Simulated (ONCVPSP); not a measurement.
## Au (Z = 79): ONCV pseudisation with PBEsol, scalar-relativistic reference atom.

ONCVPSP 4.0.1 was run on this input:

```
# ATOM AND REFERENCE CONFIGURATION
# atsym  z   nc   nv     iexc    psfile
  Au 79.00   11    3  -116133      upf
#
#   n    l    f
    1    0    2.00
    2    0    2.00
    2    1    6.00
    3    0    2.00
    3    1    6.00
    3    2   10.00
    4    0    2.00
    4    1    6.00
    4    2   10.00
    4    3   14.00
    5    0    2.00
    5    1    6.00
    5    2   10.00
    6    0    1.00
#
# PSEUDOPOTENTIAL AND OPTIMIZATION
# lmax
    3
#
#   l,   rc,      ep,       ncon, nbas, qcut
    0    2.10    0.00    4    8    2.50
    1    1.70    0.00    4    9    6.80
    2    2.30    0.00    3    7    6.20
    3    2.05    0.08    4    8    5.70
#
# LOCAL POTENTIAL
# lloc, lpopt,  rc(5),   dvloc0
    4    4    1.20    1.00
#
# VANDERBILT-KLEINMAN-BYLANDER PROJECTORs
# l, nproj, debl
    0    3    1.70
    1    2    3.10
    2    1    3.70
    3    2    3.40
#
# MODEL CORE CHARGE
# icmod, fcfact, rcfact
    1    0.45    0.00
#
# LOG DERIVATIVE ANALYSIS
# epsh1, epsh2, depsh
   -4.00    5.00    0.02
#
# OUTPUT GRID
# rlmax, drl
    6.00    0.01
#
# TEST CONFIGURATIONS
# ncnf
    4
# nvcnf
#   n    l    f
    3
    5    1    6.00
    5    2   10.00
    6    0    0.00
#
    3
    5    1    6.00
    5    2    9.00
    6    0    0.00
#
    3
    5    1    6.00
    5    2    8.00
    6    0    0.00
#
    3
    5    1    6.00
    5    2    9.00
    6    0    2.00
#
```

Command:

```bash
oncvpsp.x < Au.dat > Au.out
```

Output (shortened: citation, most of the input echo, consistency checks and plot data are left out):

```
ONCVPSP  (Optimized Norm-Conservinng Vanderbilt PSeudopotential)
scalar-relativistic version 4.0.1

#   n    l    f        energy (Ha)
    1    0    2.00    -2.9678793E+03
    2    0    2.00    -5.2365390E+02
    2    1    6.00    -4.5268954E+02
    3    0    2.00    -1.2358815E+02
    3    1    6.00    -1.0301015E+02
    3    2   10.00    -8.1038059E+01
    4    0    2.00    -2.6811814E+01
    4    1    6.00    -2.0064979E+01
    4    2   10.00    -1.1971054E+01
    4    3   14.00    -2.9837621E+00
    5    0    2.00    -3.9850031E+00
    5    1    6.00    -2.1977889E+00
    5    2   10.00    -2.5363718E-01
    6    0    1.00    -2.1316589E-01

Reference configufation results
  iterations    25
  all-electron total energy (Ha)   -1.90066135D+04

Begin loop to  construct optimized pseudo wave functions
and semi-local pseudopoentials for all angular momenta

   Wellstate for l =  0  n =  8
     eigenvalue =   1.4868
     asymptotic potential =   1.9868
     half-point radius =  4.9969

   Wellstate for l =  0  n =  8
     eigenvalue =   3.1868
     asymptotic potential =   3.6868
     half-point radius =  3.5358

Calculating optimized projector #   1

 for l=   0

    Fraction of norm inside rc  0.255952
    Optimizing pswf for qcut=   2.50 a_B^-1,  ecut=   3.12 Ha
    Residual kinetic energy error=  7.28D-03 Ha

    Energy error per electron        Cutoff
         Ha          eV             Ha
         0.01000     0.27211        2.83
         0.00100     0.02721        9.52
         0.00010     0.00272       32.86
         0.00001     0.00027       39.03

Calculating optimized projector #   2

 for l=   0

    Fraction of norm inside rc  0.116637
    Optimizing pswf for qcut=   2.50 a_B^-1,  ecut=   3.12 Ha
    Residual kinetic energy error=  6.85D-02 Ha

    Energy error per electron        Cutoff
         Ha          eV             Ha
         0.01000     0.27211        4.81
         0.00100     0.02721       21.87
         0.00010     0.00272       50.88
         0.00001     0.00027       60.05

Calculating optimized projector #   3

 for l=   0

    Fraction of norm inside rc  0.127910
    Optimizing pswf for qcut=   2.50 a_B^-1,  ecut=   3.12 Ha
    Residual kinetic energy error=  3.69D-01 Ha

    Energy error per electron        Cutoff
         Ha          eV             Ha
         0.01000     0.27211       16.25
         0.00100     0.02721       53.49
         0.00010     0.00272       66.82
         0.00001     0.00027       73.98

   Wellstate for l =  1  n =  7
     eigenvalue =   0.9022
     asymptotic potential =   1.4022
     half-point radius =  4.8053

Calculating optimized projector #   1

 for l=   1

    Fraction of norm inside rc  0.940279
    Optimizing pswf for qcut=   6.79 a_B^-1,  ecut=  23.05 Ha
    Residual kinetic energy error=  2.16D-06 Ha

    Energy error per electron        Cutoff
         Ha          eV             Ha
         0.01000     0.27211       12.46
         0.00100     0.02721       15.54
         0.00010     0.00272       18.14
         0.00001     0.00027       20.32

Calculating optimized projector #   2

 for l=   1

    Fraction of norm inside rc  0.061514
    Optimizing pswf for qcut=   6.79 a_B^-1,  ecut=  23.05 Ha
    Residual kinetic energy error=  1.77D-05 Ha

    Energy error per electron        Cutoff
         Ha          eV             Ha
         0.01000     0.27211        9.96
         0.00100     0.02721       13.18
         0.00010     0.00272       15.96
         0.00001     0.00027       34.17

Calculating optimized projector #   1

 for l=   2

    Fraction of norm inside rc  0.850471
    Optimizing pswf for qcut=   6.20 a_B^-1,  ecut=  19.23 Ha
    Residual kinetic energy error=  3.97D-06 Ha

    Energy error per electron        Cutoff
         Ha          eV             Ha
         0.01000     0.27211       11.94
         0.00100     0.02721       14.61
         0.00010     0.00272       16.59
         0.00001     0.00027       18.89

   Wellstate for l =  3  n =  5
     eigenvalue =   0.0800
     asymptotic potential =   0.5800
     half-point radius = 33.0199

   Wellstate for l =  3  n =  7
     eigenvalue =   3.4800
     asymptotic potential =   3.9800
     half-point radius =  3.7593

Calculating optimized projector #   1

 for l=   3

    Fraction of norm inside rc  0.000014
    Optimizing pswf for qcut=   5.71 a_B^-1,  ecut=  16.29 Ha
    Residual kinetic energy error=  4.03D-09 Ha

    Energy error per electron        Cutoff
         Ha          eV             Ha
         0.01000     0.27211        0.06
         0.00100     0.02721        0.22
         0.00010     0.00272        0.45
         0.00001     0.00027        1.81

Calculating optimized projector #   2

 for l=   3

    Fraction of norm inside rc  0.182999
    Optimizing pswf for qcut=   5.71 a_B^-1,  ecut=  16.29 Ha
    Residual kinetic energy error=  1.14D-02 Ha

    Energy error per electron        Cutoff
         Ha          eV             Ha
         0.01000     0.27211       16.53
         0.00100     0.02721       43.80
         0.00010     0.00272       76.82
         0.00001     0.00027       86.73

Construct Vanderbilt / Kleinmman-Bylander projectors

B matrix Hermiticity error, ll=   0
   1   2   -9.8545E-05
   1   3   -2.4543E-04
   2   3   -1.1722E-04

  Orthonormal projector coefficients  1.0867E+03  8.1654E+00  1.1522E+00

B matrix Hermiticity error, ll=   1
   1   2   -4.1764E-04

  Orthonormal projector coefficients  4.1997E+00  9.9105E-01

B matrix Hermiticity error, ll=   3
   1   2   -1.1799E-06

  Orthonormal projector coefficients -1.6262E+01  1.4569E+00

Model core correction analysis
  based on d2Exc/dn_idn_j

d2excae - all-electron derivatives

   -2.419654D-02   -1.501819D-02   -2.069581D-03
   -1.507093D-02   -1.522967D-02   -5.105926D-03
   -2.235572D-03   -5.725663D-03   -5.234355D-03

d2excps - pseudofunction derivatives with no core correction

   -3.716135D-02   -1.772106D-02   -2.451153D-03
   -1.777445D-02   -1.731485D-02   -5.802761D-03
   -2.618323D-03   -6.427030D-03   -5.256841D-03

rms 2nd derivative error    4.574311E-03

Polynomial model core charge

d2excps - pseudofunction derivatives with core correction

   -2.292225D-02   -1.410861D-02   -2.196132D-03
   -1.416128D-02   -1.602304D-02   -5.697729D-03
   -2.362058D-03   -6.317459D-03   -5.230769D-03

rms 2nd derivative error    7.180623E-04

Pseudoatom total energy -101.923305

Diagnostic tests using Vanderbilt-Kleinman-Bylander pseudopotentials
  1 or more projectors used as specified by nproj input data

   l    rcore       rmatch      e in        delta e   norm test  slope test

   0   2.1117861   2.1759045  -0.2131659  -0.0000006   1.0000321   1.0000168
   0   2.1117861   2.1759045   1.4868341   0.0000015   1.0002146   1.0002146
   0   2.1117861   2.1759045   3.1868341   0.0000247   1.0002781   1.0002781

   1   1.7026392   1.7543350  -2.1977889   0.0000023   1.0002109   1.0002103
   1   1.7026392   1.7543350   0.9022111   0.0000375   1.0003155   1.0003155

   2   2.3100407   2.3801786  -0.2536372  -0.0000161   0.9999862   0.9999650

   3   2.0618544   2.1244568   0.0800000   0.0000033   0.9999484   0.9999484
   3   2.0618544   2.1244568   3.4800000  -0.0000268   1.0008767   1.0008767

 Testing for bound ghosts
   n   l    E NL Schr. Eq   E Basis Diag.   E Cutoff

   1   0       -0.213166       -0.206068     77.69

   2   1       -2.197787       -2.197786    137.01

   3   2       -0.253653       -0.253442     34.66

 Testing for highly-localized positive-energy ghosts
       l    <radius>/rc     E Basis Diag.   E Cutoff

       0        0.293218        1.981649     77.69  WARNING - GHOST(+)

       0        0.839751        9.472403     77.69  WARNING - GHOST(+)

       0        0.693284       23.263046     77.69  WARNING - GHOST(+)

       0        0.607260     1102.408121     77.69  WARNING - GHOST(+)

       3        0.512414        9.678522     90.35  WARNING - GHOST(+)

Test configuration 0

   n   l     f        eae           eps        diff
   1   0  2.0000-2967.87929313
   2   0  2.0000 -523.65389639
   2   1  6.0000 -452.68954439
   3   0  2.0000 -123.58814889
   3   1  6.0000 -103.01015261
   3   2 10.0000  -81.03805884
   4   0  2.0000  -26.81181353
   4   1  6.0000  -20.06497950
   4   2 10.0000  -11.97105379
   4   3 14.0000   -2.98376205
   5   0  2.0000   -3.98500307
   5   1  6.0000   -2.19778891   -2.19778666    2.25D-06
   5   2 10.0000   -0.25363718   -0.25365325   -1.61D-05
   6   0  1.0000   -0.21316589   -0.21316644   -5.51D-07

    Total energies and differences
      AE_ref= -1.90066135D+04  AE_tst= -1.90066135D+04  dif=  0.00D+00
      PS_ref= -1.01923305D+02  PS_tst= -1.01923305D+02  dif= -8.68D-12
      PSP excitation error=  8.68D-12

Test configuration 1

   n   l     f        eae           eps        diff
   1   0  2.0000-2968.19186770
   2   0  2.0000 -523.96352820
   2   1  6.0000 -452.99923747
   3   0  2.0000 -123.89856650
   3   1  6.0000 -103.32057636
   3   2 10.0000  -81.34820191
   4   0  2.0000  -27.12275875
   4   1  6.0000  -20.37592034
   4   2 10.0000  -12.28190891
   4   3 14.0000   -3.29472662
   5   0  2.0000   -4.29779288
   5   1  6.0000   -2.51251097   -2.51018479    2.33D-03
   5   2 10.0000   -0.56436091   -0.56457490   -2.14D-04

    Total energies and differences
      AE_ref= -1.90066135D+04  AE_tst= -1.90062666D+04  dif=  3.47D-01
      PS_ref= -1.01923305D+02  PS_tst= -1.01576086D+02  dif=  3.47D-01
      PSP excitation error= -3.20D-04

Test configuration 2

   n   l     f        eae           eps        diff
   1   0  2.0000-2968.67960484
   2   0  2.0000 -524.45262004
   2   1  6.0000 -453.48829451
   3   0  2.0000 -124.38663604
   3   1  6.0000 -103.80863860
   3   2 10.0000  -81.83650116
   4   0  2.0000  -27.61023358
   4   1  6.0000  -20.86335774
   4   2 10.0000  -12.76933960
   4   3 14.0000   -3.78179931
   5   0  2.0000   -4.78016823
   5   1  6.0000   -2.98853861   -2.98741788    1.12D-03
   5   2  9.0000   -1.00563950   -1.00558717    5.23D-05

    Total energies and differences
      AE_ref= -1.90066135D+04  AE_tst= -1.90054861D+04  dif=  1.13D+00
      PS_ref= -1.01923305D+02  PS_tst= -1.00795323D+02  dif=  1.13D+00
      PSP excitation error= -5.89D-04

Test configuration 3

   n   l     f        eae           eps        diff
   1   0  2.0000-2969.23033793
   2   0  2.0000 -525.00515045
   2   1  6.0000 -454.04082582
   3   0  2.0000 -124.93669936
   3   1  6.0000 -104.35869064
   3   2 10.0000  -82.38703151
   4   0  2.0000  -28.15866384
   4   1  6.0000  -21.41165217
   4   2 10.0000  -13.31753002
   4   3 14.0000   -4.32919148
   5   0  2.0000   -5.31829178
   5   1  6.0000   -3.51711138   -3.51691523    1.96D-04
   5   2  8.0000   -1.49416441   -1.49253431    1.63D-03

    Total energies and differences
      AE_ref= -1.90066135D+04  AE_tst= -1.90042400D+04  dif=  2.37D+00
      PS_ref= -1.01923305D+02  PS_tst= -9.95496590D+01  dif=  2.37D+00
      PSP excitation error= -1.73D-04

Test configuration 4

   n   l     f        eae           eps        diff
   1   0  2.0000-2967.98839326
   2   0  2.0000 -523.76746596
   2   1  6.0000 -452.80299876
   3   0  2.0000 -123.70048777
   3   1  6.0000 -103.12247984
   3   2 10.0000  -81.15082468
   4   0  2.0000  -26.92343164
   4   1  6.0000  -20.17660959
   4   2 10.0000  -12.08281643
   4   3 14.0000   -3.09526138
   5   0  2.0000   -4.09215467
   5   1  6.0000   -2.29872150   -2.30236573   -3.64D-03
   5   2  9.0000   -0.32972256   -0.32962204    1.01D-04
   6   0  2.0000   -0.24663633   -0.24642869    2.08D-04

    Total energies and differences
      AE_ref= -1.90066135D+04  AE_tst= -1.90065520D+04  dif=  6.15D-02
      PS_ref= -1.01923305D+02  PS_tst= -1.01861884D+02  dif=  6.14D-02
      PSP excitation error=  4.26D-05
```

The run took about 4.4 s on one core of a shared server CPU.
